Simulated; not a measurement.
Reactions of CH$_{7}$OPSi (`CO[SiH2]P`).

Isolated molecules relaxed with PBE0-D4/def2-TZVP; ΔE leaves out vibrations. CCSD(T)/CBS adds triple-zeta CCSD(T) − MP2 to the extrapolated MP2 energy (def2 sets, frozen cores). This one scheme is used for every species. Functionals use def2-TZVPP. For Ga, Se outer-core shells are correlated without core-valence functions, which leaves a few kJ/mol of doubt a bond. Scalar relativity is left out up to krypton. One conformer a species, not always the lowest.

| reaction | CCSD(T)/CBS(def2) (kJ/mol) |
| --- | --- |
| `CO[SiH2]P` → PH₃ + `CO[SiH]` | 200 |
| `CO[SiH2]P` + NH₃ → `CO[SiH2]N` + PH₃ | ? |
| `CO[SiH2]P` → `[SiH3]P` + `C=O` | 196 |
| `CO[SiH2]P` + H₂Se → `CO[SiH2][SeH]` + PH₃ | -45 |
| `CO[SiH2]P` + `[SiH3]S` → `CO[SiH2]S[SiH3]` + PH₃ | ? |
| `CO[SiH2]P` + ethanol → `CCO[SiH2]OC` + PH₃ | -94 |
| `CO[SiH2]P` → `C[SiH](O)P` | ? |
| `CO[SiH2]P` + H–F → `CO[SiH2]F` + PH₃ | -132 |
| `CO[SiH2]P` + H₂Se → `P[SiH2][SeH]` + CH₃OH | 25 |
| `CO[SiH2]P` + `[PH2][GaH2]` → `P[PH][GaH2]` + `CO[SiH3]` | 18 |

(1) Fill in the missing values. (Best estimate.)

Largest T1 diagnostic: 0.015, for `CO[SiH]`.

Answers

(1) Computed: `CO[SiH2]P` + NH₃ → `CO[SiH2]N` + PH₃: -44.3 kJ/mol; `CO[SiH2]P` + `[SiH3]S` → `CO[SiH2]S[SiH3]` + PH₃: -56.8 kJ/mol; `CO[SiH2]P` → `C[SiH](O)P`: -104.3 kJ/mol.

Wall-clock times of runs on species here: PBE0-D4/def2-TZVP vibrational analysis (18 runs), 1.2 s to 3.7 min each. They ran on 2 to 4 threads of various AMD EPYC and Arm Neoverse processors (where recorded), plus one NVIDIA H100 GPU for one of the runs. Some shared hosts and GPUs; development build.
